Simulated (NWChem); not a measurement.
# InNH$_{4}$Cl$_{2}$; SMILES of its parts N.[InH]([Cl])[Cl]

```xyz
8

In    -0.1377     0.0004     0.5082
H     -0.7666    -0.0007     2.1012
Cl     0.7869     1.9683    -0.4594
Cl     0.7887    -1.9674    -0.4585
N     -1.8612    -0.0031    -1.0556
H     -1.7069     0.8235    -1.6366
H     -2.8311    -0.0048    -0.7408
H     -1.7030    -0.8311    -1.6335
```
Atoms are numbered in this order, from 1.

Computed with NWChem. Coordinates come from a PBE0/def2-SVP optimisation. No frequency run checked for a minimum. def2 effective core potentials on In; no spin-orbit coupling. Total energies compare along this basis series because the functional is fixed.

```json
[
 {"level": "Hartree-Fock/def2-SVP", "basis functions": "96", "energy (Ha)": "-1164.7935", "highest occupied level (eV)": "-11.16", "orbital gap (eV)": "13.65", "dipole (D)": "6.10", "relative time": "1"},
 {"level": "Hartree-Fock/def2-SVPD", "basis functions": "138", "energy (Ha)": "-1164.8136", "highest occupied level (eV)": "-11.42", "orbital gap (eV)": "12.54", "dipole (D)": "6.00", "relative time": "3"},
 {"level": "Hartree-Fock/def2-TZVP", "basis functions": "179", "energy (Ha)": "-1165.1802", "highest occupied level (eV)": "-11.35", "orbital gap (eV)": "12.99", "dipole (D)": "6.01", "relative time": "5"},
 {"level": "Hartree-Fock/def2-TZVPD", "basis functions": "221", "energy (Ha)": "-1165.1816", "highest occupied level (eV)": "-11.38", "orbital gap (eV)": "12.17", "dipole (D)": "5.91", "relative time": "10"},
 {"level": "Hartree-Fock/def2-TZVPP", "basis functions": "221", "energy (Ha)": "-1165.1829", "highest occupied level (eV)": "-11.36", "orbital gap (eV)": "12.98", "dipole (D)": "5.99", "relative time": "7"}
]
```

The last column is a rough cost ratio, cheapest run = 1.
